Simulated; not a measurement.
No2.75+, 99.25 electrons, occupied as [Hg] 5f14 6p(up 2.75, down 2.5) (fractional occupations, a model configuration). Method: scalar-relativistic Kohn-Sham, LDA (Slater exchange, Perdew-Wang correlation), spin-polarised, spherical densities, point nucleus; computed with a radial shooting solver on a logarithmic mesh with Libxc functionals.

Unscreened Slater integrals over Kohn-Sham orbitals (hartree). They are taken over the spin-up orbitals.

integral,value
"F0(5f,5f)",0.88578
"F2(5f,5f)",0.43597
"F4(5f,5f)",0.28396
"F6(5f,5f)",0.20833
"F0(5f,6p)",0.67590
"F2(5f,6p)",0.28802
"G2(5f,6p)",0.18082
"G4(5f,6p)",0.13393
"F0(5f,6s)",0.79819
"G3(5f,6s)",0.24206
"F0(6p,6p)",0.59035
"F2(6p,6p)",0.32277
"F0(6p,6s)",0.65238
"G1(6p,6s)",0.39119
"F0(6s,6s)",0.75038

Derived for the open shells (J is the average intra-shell exchange parameter used in DFT+U). 6p: J = F2/5 = 0.06455 hartree.

The run behind this took 0.49 s of wall time on one thread (processor not recorded).
